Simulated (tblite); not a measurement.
C3H9FSeSi2.
Numbering: `[CH3:1]/[C:2](=[CH:3]\[F:4])[SiH2:5][Se:6][SiH3:7]` (hydrogens: H8, H9, H10 on C1; H11 on C3; H12, H13 on Si5; H14, H15, H16 on Si7)

Computed with GFN2-xTB (tblite), gas phase: L-BFGS steps from a force-field or distance-geometry start until the largest atomic force falls under 0.01 eV/Å.

Step 6: E = -609.6551 eV
```
atom  x, y, z in Å  |  force x, y, z in eV/Å
C1     -1.2012    1.2405    0.7210   -0.017   0.047   0.052
C2     -1.0703    0.1100   -0.2537   -0.150   0.015   0.020
C3     -1.8472   -0.9583   -0.1693   -0.033  -0.077   0.032
F4     -2.7895   -1.1110    0.7797   -0.018   0.084   0.097
Si5     0.1803    0.1943   -1.6557   -0.032   0.032  -0.077
Se6     1.6871   -1.5018   -1.3570    0.018   0.038  -0.032
Si7     2.4340   -0.6784    0.6426    0.035  -0.020   0.082
H8     -1.0331    0.8854    1.7381   -0.003   0.027  -0.014
H9     -2.2079    1.6578    0.6844    0.041  -0.001  -0.007
H10    -0.4845    2.0259    0.4970   -0.033   0.018   0.052
H11    -1.8178   -1.8177   -0.8178    0.056  -0.061  -0.115
H12    -0.4741    0.0326   -2.9475    0.087  -0.075  -0.042
H13     0.9097    1.4584   -1.5499   -0.004   0.022  -0.039
H14     3.5317   -1.5209    1.0813    0.026  -0.067  -0.048
H15     2.8602    0.6966    0.4024    0.027   0.034   0.013
H16     1.3150   -0.7044    1.5788    0.001  -0.016   0.025
```

Step 7: E = -609.6577 eV
```
atom  x, y, z in Å  |  force x, y, z in eV/Å
C1     -1.2016    1.2424    0.7227   -0.012   0.012   0.019
C2     -1.0732    0.1105   -0.2542   -0.107   0.023  -0.006
C3     -1.8482   -0.9601   -0.1691   -0.007  -0.025   0.026
F4     -2.7896   -1.1115    0.7807   -0.025   0.072   0.106
Si5     0.1793    0.1959   -1.6601   -0.076   0.041  -0.011
Se6     1.6885   -1.4962   -1.3543    0.015   0.008  -0.062
Si7     2.4361   -0.6793    0.6450    0.037   0.009   0.115
H8     -1.0349    0.8867    1.7405    0.004   0.031  -0.041
H9     -2.2088    1.6589    0.6863    0.045   0.007  -0.010
H10    -0.4841    2.0288    0.4984   -0.063  -0.023   0.059
H11    -1.8196   -1.8204   -0.8174    0.059  -0.039  -0.105
H12    -0.4710    0.0276   -2.9537    0.092  -0.068  -0.024
H13     0.9106    1.4596   -1.5510   -0.019   0.012  -0.046
H14     3.5349   -1.5264    1.0786   -0.007  -0.037  -0.053
H15     2.8608    0.6980    0.4018    0.020  -0.007   0.031
H16     1.3131   -0.7053    1.5800    0.042  -0.015   0.002
```

Step 8: E = -609.6608 eV
```
atom  x, y, z in Å  |  force x, y, z in eV/Å
C1     -1.2024    1.2446    0.7249   -0.014  -0.040  -0.031
C2     -1.0789    0.1115   -0.2552   -0.035   0.019  -0.040
C3     -1.8498   -0.9632   -0.1683    0.011   0.033   0.012
F4     -2.7902   -1.1105    0.7841   -0.006   0.039   0.078
Si5     0.1766    0.1986   -1.6651   -0.104   0.038   0.068
Se6     1.6906   -1.4893   -1.3523    0.010  -0.004  -0.068
Si7     2.4393   -0.6802    0.6500    0.033   0.035   0.103
H8     -1.0369    0.8888    1.7429    0.010   0.021  -0.051
H9     -2.2091    1.6605    0.6884    0.024   0.025  -0.008
H10    -0.4847    2.0320    0.5013   -0.074  -0.054   0.053
H11    -1.8203   -1.8242   -0.8193    0.042   0.020  -0.045
H12    -0.4654    0.0202   -2.9618    0.087  -0.057  -0.010
H13     0.9113    1.4614   -1.5534   -0.040  -0.001  -0.052
H14     3.5387   -1.5340    1.0744   -0.034  -0.008  -0.052
H15     2.8620    0.6995    0.4018    0.014  -0.051   0.054
H16     1.3116   -0.7068    1.5818    0.076  -0.015  -0.010
```

Step 9: E = -609.6631 eV
```
atom  x, y, z in Å  |  force x, y, z in eV/Å
C1     -1.2035    1.2455    0.7260   -0.023  -0.062  -0.055
C2     -1.0841    0.1127   -0.2565    0.013   0.009  -0.051
C3     -1.8511   -0.9654   -0.1673    0.007   0.060   0.002
F4     -2.7906   -1.1088    0.7881    0.024   0.008   0.036
Si5     0.1727    0.2013   -1.6678   -0.087   0.019   0.095
Se6     1.6923   -1.4840   -1.3521    0.003   0.011  -0.044
Si7     2.4424   -0.6803    0.6554    0.021   0.033   0.043
H8     -1.0382    0.8907    1.7438    0.011   0.000  -0.042
H9     -2.2089    1.6622    0.6897   -0.008   0.037  -0.006
H10    -0.4864    2.0335    0.5045   -0.058  -0.056   0.032
H11    -1.8199   -1.8264   -0.8215    0.020   0.071   0.016
H12    -0.4594    0.0135   -2.9680    0.078  -0.047   0.000
H13     0.9109    1.4628   -1.5563   -0.056  -0.006  -0.052
H14     3.5411   -1.5399    1.0702   -0.038   0.003  -0.043
H15     2.8633    0.6998    0.4029    0.015  -0.062   0.068
H16     1.3118   -0.7083    1.5831    0.079  -0.015  -0.001
```

Q: Estimate the geometry and energy of step 10. (The exact step hangs on the optimiser's Hessian estimate; all steps are aligned on step 9, rigid shifts and turns removed.)

A: E = -609.6653 eV, largest force 0.118 eV/Å
```
atom  x, y, z in Å  |  force x, y, z in eV/Å
C1     -1.2052    1.2453    0.7261   -0.035  -0.050  -0.051
C2     -1.0890    0.1141   -0.2584    0.036   0.004  -0.038
C3     -1.8524   -0.9665   -0.1664   -0.008   0.062  -0.004
F4     -2.7902   -1.1070    0.7924    0.050  -0.018  -0.002
Si5     0.1676    0.2041   -1.6688   -0.035  -0.011   0.074
Se6     1.6939   -1.4788   -1.3527   -0.004   0.037  -0.006
Si7     2.4457   -0.6799    0.6612    0.002   0.007  -0.040
H8     -1.0391    0.8924    1.7437    0.006  -0.030  -0.027
H9     -2.2087    1.6644    0.6908   -0.040   0.038  -0.005
H10    -0.4892    2.0339    0.5081   -0.024  -0.040   0.002
H11    -1.8192   -1.8270   -0.8233   -0.004   0.100   0.062
H12    -0.4522    0.0062   -2.9737    0.064  -0.037   0.013
H13     0.9094    1.4639   -1.5600   -0.069  -0.004  -0.048
H14     3.5425   -1.5454    1.0655   -0.026   0.001  -0.027
H15     2.8649    0.6990    0.4054    0.025  -0.045   0.075
H16     1.3135   -0.7099    1.5844    0.063  -0.016   0.022
```

The energy changes by -0.0022 eV. The first-order estimate −F·Δx gives -0.0030 eV and the mean of the old and new forces, exact on a quadratic surface, -0.0021 eV. The step makes an angle of 61° with the force vector and moves no atom by more than 0.012 Å.

The cost below is that of the whole relaxation. Time: 1.0 s of wall time. Hardware: one thread, Arm Neoverse V1 (aarch64), shared host with 64 logical CPUs at a one-minute load of 51.
